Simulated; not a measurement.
Cf78+, configuration [Ar] 3d2 (the NIST ground configuration).

Method: scalar-relativistic Kohn-Sham, B86b exchange with PBE correlation, spin-polarised, spherical densities, finite nucleus; open shells are filled with parallel spins first (spin-orbit coupling, left out, can overturn this in heavy ions); Fermi nuclear charge, rms radius 5.84 fm (estimated from 0.836 A^(1/3) + 0.57 fm); computed with a radial shooting solver on a logarithmic mesh with Libxc functionals.

Energy parts (hartree):
part                       energy
total                 -25479.5336
kinetic                32139.2868
electron-nucleus      -59786.6426
Hartree                 2445.1585
exchange-correlation    -277.3362

Orbitals (lengths in bohr, moments of r in powers of bohr; r(max) is where P^2 peaks; r(90%) holds 90 % of the orbital's charge):
orbital  occ.  eigenvalue (hartree)  r(90%)      <r>    r(max)       <r^4>
1s up       1             -5228.687  0.0231  0.01239  0.007211   1.388e-07
1s down     1             -5228.681  0.0231  0.01239  0.007211   1.387e-07
2s up       1             -1197.877  0.0809  0.05169   0.04358  0.00001785
2s down     1             -1197.355  0.0809  0.05167   0.04357  0.00001782
2p up       3             -1018.196  0.0801  0.04895   0.03791  0.00001715
2p down     3             -1017.733  0.0800  0.04893   0.03790  0.00001712
3s up       1             -463.3277   0.188   0.1282    0.1207   0.0005252
3s down     1             -462.6157   0.188   0.1283    0.1208   0.0005266
3p up       3             -412.3890   0.196   0.1316    0.1237   0.0006146
3p down     3             -411.7097   0.196   0.1317    0.1237   0.0006166
3d up       2             -378.5901   0.180   0.1181   0.09977   0.0004310
3d down     0             -377.7279   0.180   0.1183   0.09986   0.0004332

The highest occupied level is 3d up at -10302.0 eV. For comparison, the ionisation energy in NIST's Atomic Spectra Database is 10550 eV (theoretical). In exact Kohn-Sham theory the highest level is minus the ionisation energy, but local and semilocal functionals leave it too shallow, through self-interaction and a potential that decays too fast; potentials with the right tail come closer. The density falls to 0.001 e/bohr^3 at r = 0.44 bohr. Spin moment in Bohr magnetons: 2. Summed over all electrons, <r^2> = 0.2148 bohr^2, which gives a Langevin (diamagnetic) susceptibility term of -0.17 x 10^-6 cm^3/mol. The electron density at the nucleus is 1.142e+07 e/bohr^3 (large components only).

Time and hardware: the calculation behind this took 0.14 s of wall time on one thread (processor not recorded).
